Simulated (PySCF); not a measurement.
# A small calculation by hand: chemical shift, span and skew from a shielding tensor

B(Cl)(OH)2(NH3) (BClH5NO2), SMILES N.OB(O)Cl (of its parts, which are bonded in the computed structure), neutral, multiplicity 1. Atoms are numbered in the order given.

```xyz
10

B     -0.1389    -0.3972     0.0393
Cl    -0.0587     1.5030     0.2416
O      0.1117    -1.0432     1.2650
H      0.3079    -0.3985     1.9492
O     -1.2117    -0.8757    -0.7276
H     -1.9704    -1.0311    -0.1588
N      1.1376    -0.6611    -0.9741
H      1.3008    -1.6669    -1.0475
H      1.9786    -0.1990    -0.6294
H      0.9128    -0.2912    -1.8985
```

Coordinates come from a PBE0-D3(BJ)/def2-SVP optimisation. One conformer was computed; it need not be the lowest.

GIAO shieldings from PBE/pcSseg-1 (PySCF), non-relativistic, no solvent. The symmetric part of the tensor of N7 has the principal values 169.7, 183.5, 213.4 ppm. The same nucleus in NH3 has σ = 267.0 ppm at this level (PySCF, at its B3LYP-D3(BJ)/def2-TZVP geometry). Without spin–orbit terms, shifts of atoms bonded to Cl or Br come out too high.

Task: Work out the isotropic shielding, the ¹⁵N shift against NH3, the span and the skew.

Result: 
σ(iso) = (σ11 + σ22 + σ33)/3 = 188.9 ppm. δ = σ(ref) − σ(iso) = 267.0 − (188.9) = 78.1 ppm.
Span Ω = σ33 − σ11 = 43.7 ppm. Skew κ = 3(σ(iso) − σ22)/Ω = 0.37. Tumbling in solution averages the tensor to δ; in a static solid the shielding alone would spread this spin-1/2 line over Ω.
